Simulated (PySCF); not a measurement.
cis-W(N2)2(CO)4, C4N4O4W (singlet state).
Bonds: W1–N2, W1–C4, W1–N6, W1–C8, W1–C10, W1–C12, N2–N3, C4–O5, N6–N7, C8–O9, C10–O11, C12–O13.

Method: PySCF 2.14.0, PBE0-D3(BJ)/def2-SVP geometry optimisation, gas phase, def2 core potentials past Kr.

Q: How far are the bound atoms from W1?

A: 6 atoms: C8 2.016 Å, C4 2.016 Å, C12 2.068 Å, C10 2.068 Å, N2 2.142 Å, N6 2.143 Å. The nearest atom not counted as bound is O9, at 3.16 Å (others tie with it).

Q: List the angles at W1.

A: 
| angle | degrees | distance of the outer atoms (Å) |
| --- | --- | --- |
| N2–W1–C4 | 179.2 | 4.16 |
| N6–W1–C8 | 179.2 | 4.16 |
| C10–W1–C12 | 177.6 | 4.13 |
| C4–W1–N6 | 91.4 | 2.98 |
| N2–W1–C8 | 91.4 | 2.98 |
| N6–W1–C12 | 90.9 | 3.00 |
| N6–W1–C10 | 90.9 | 3.00 |
| N2–W1–C10 | 90.8 | 3.00 |
| N2–W1–C12 | 90.8 | 3.00 |
| C4–W1–C8 | 89.3 | 2.83 |
| C4–W1–C12 | 89.3 | 2.87 |
| C4–W1–C10 | 89.1 | 2.87 |
| C8–W1–C12 | 89.1 | 2.87 |
| C8–W1–C10 | 89.1 | 2.87 |
| N2–W1–N6 | 87.8 | 2.97 |

Q: What is the shape at W1?

A: Octahedral: the three widest angles are 179.2°, 179.2° and 177.6°, the others run from 87.8° to 91.4°. The W–C distances aren't all alike: 2.016 to 2.068 Å.

Q: What are the other bond lengths?

A: N2–N3, N6–N7 1.108 Å; C4–O5, C8–O9 1.147 Å; C10–O11, C12–O13 1.143 Å.

Q: Give some angles away from the centre.

A: W1–N2–N3 179.6°, W1–C4–O5 179.5°, W1–C10–O11 177.9°.

Point group: C2v (tolerance 0.08 Å). Charge 0, singlet. Stationary, but not proved a minimum.

Run time: the PBE0-D3(BJ)/def2-SVP geometry optimisation behind this (13 atoms in its input) took 4.4 min (wall time) on one thread of Arm Neoverse V1, with a peak memory of 0.94 GiB. The host was shared with other jobs.
